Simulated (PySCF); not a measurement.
Calculation: ωB97X-D3(BJ)/def2-TZVP // PBE0-D3(BJ)/def2-TZVP run with PySCF. Isolated molecules, 0 K electronic values unless said otherwise. One relaxed conformer stands for a flexible species; it need not be the lowest. Excitations are Tamm–Dancoff values on a coarser integration grid. The basis has no diffuse functions, so Rydberg states are missing or too high.

Reference species (SMILES): `C=C=CCF` (neutral, multiplicity 1).

The HOMO–LUMO gap is 12.42 eV, the brightest of the four lowest singlets (TDA) comes out as 8.35 eV and the S1 oscillator strength comes out as 0.000. The S1–T1 gap (TDA) comes out as 1.36 eV.

Changed species: `C=C=CS` (X = mercapto; the reference has X = fluoromethyl).

Question: Give the shifts of the HOMO–LUMO gap, brightest of the four lowest singlets (TDA), S1 oscillator strength and S1–T1 gap (TDA).

Answer: the HOMO–LUMO gap decreases by 1.81 eV, to 10.61 eV; the brightest of the four lowest singlets (TDA) drops by 1.71 eV, to 6.64 eV; the S1 oscillator strength hardly moves; the S1–T1 gap (TDA) drops by 0.78 eV, to 0.58 eV.
